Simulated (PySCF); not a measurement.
A side-by-side comparison of computed properties.

First species: C₃H₉NOSi₂.
Structure used (GFN2-xTB), in Å, numbered top down from 1:
```
atom  x, y, z in Å
N1     2.6848   -0.3460    0.2417
C2     1.4259   -0.4156   -0.2696
O3     1.2364   -0.7941   -1.4142
C4     0.3234   -0.0054    0.6163
Si5   -1.1975   -1.1611    0.3299
C6    -2.0579    0.2887   -0.5854
Si7   -0.6165    1.4825   -0.1920
H8     2.8687   -0.0046    1.1671
H9     3.4633   -0.5872   -0.3484
H10    0.6616    0.1400    1.6406
H11   -0.9256   -2.3605   -0.4471
H12   -1.8198   -1.4986    1.6171
H13   -3.0327    0.5783   -0.2032
H14   -2.1778    0.1059   -1.6496
H15    0.0727    2.0810   -1.3302
H16   -0.9166    2.5058    0.8156
```

Second species: C4H12O2Si2.
Numbering: `[O:1]=[CH:2][O:3][CH2:4][C@H:5]([SiH3:6])[CH2:7][SiH3:8]` (hydrogens: H9 on C2; H10, H11 on C4; H12 on C5; H13, H14, H15 on Si6; H16, H17 on C7; H18, H19, H20 on Si8)

Structure used (GFN2-xTB), in Å, numbered top down from 1:
```xyz
20
C4H12O2Si2 angstrom
O     -1.9225    2.8168   -0.1872
C     -1.3002    2.2301    0.6473
O     -0.8647    0.9879    0.5765
C     -1.1564    0.2599   -0.6220
C     -0.3232   -1.0071   -0.6068
Si    -0.5298   -1.9012    1.0718
C      1.1336   -0.7135   -0.9702
Si     1.9828    0.7228   -0.0506
H     -0.9969    2.6609    1.6174
H     -2.2283    0.0334   -0.6359
H     -0.9300    0.8963   -1.4861
H     -0.7385   -1.6629   -1.3825
H     -1.9652   -2.0399    1.3297
H      0.0671   -3.2320    0.9214
H      0.1188   -1.1923    2.1677
H      1.1897   -0.4927   -2.0417
H      1.7191   -1.6235   -0.8214
H      1.8659    0.5974    1.3997
H      1.4734    2.0193   -0.5051
H      3.4001    0.6509   -0.4251
```

Levels: PBE0/pcSseg-1 for dipole moment, HOMO energy, LUMO energy and HOMO–LUMO gap; GFN2-xTB for rotational constant A and rotational constant C. Geometries: GFN2-xTB. Each species is one conformer at its optimised geometry, gas phase, non-relativistic unless stated; the electronic structure was computed with PySCF and density fitting.

The conformers computed, where there is a choice (atom-mapped SMILES and torsion angles):
- `[NH2:1][C:2](=[O:3])[CH:4]1[SiH2:5][CH2:6][SiH2:7]1`: N1–C2–C4–Si5 -142°, H–N1–C2–O3 178°, H–N1–C2–O3 2°
- `[O:1]=[CH:2][O:3][CH2:4][C@H:5]([SiH3:6])[CH2:7][SiH3:8]`: O1–C2–O3–C4 0°, C2–O3–C4–C5 168°, O3–C4–C5–Si6 50°, C4–C5–C7–Si8 49°

Task: Which of the two has the higher LUMO energy, and by how much?

Result: The second: -0.01 eV against -0.20 eV, a difference of 0.19 eV.

Task: Which of the two has the higher HOMO energy, and by how much?

Result: The first: -7.26 eV against -8.28 eV, a difference of 1.02 eV.

Task: Which has the higher dipole moment?

Result: The first: 3.08 D against 1.87 D, a difference of 1.21 D.

Task: Which of the two has the higher rotational constant C, and by how much?

Result: The first: 1.185 GHz against 0.779 GHz, a difference of 0.406 GHz.

Task: Which has the higher rotational constant A?

Result: The first: 2.759 GHz against 1.580 GHz, a difference of 1.179 GHz.

Task: Which has the higher HOMO–LUMO gap?

Result: The second: 8.27 eV against 7.06 eV, a difference of 1.21 eV.

On the first: The dipole equals about 10.3 × 10⁻³⁰ C·m (1 D = 3.33564 × 10⁻³⁰ C·m). A dipole of 3.08 D is allowed in C1, and pure rotational transitions are dipole-allowed.

On the second: The dipole matches unit charges of opposite sign 0.39 Å apart (1 e·Å = 4.8032 D).

Time and hardware: of two timed runs behind this (PBE0/pcSseg-1 NMR shielding; inputs of 16 to 20 atoms), the shorter took 30 s of wall time and the longer 46 s, on one thread of Arm Neoverse V1. The hosts were shared, so the times are rough.
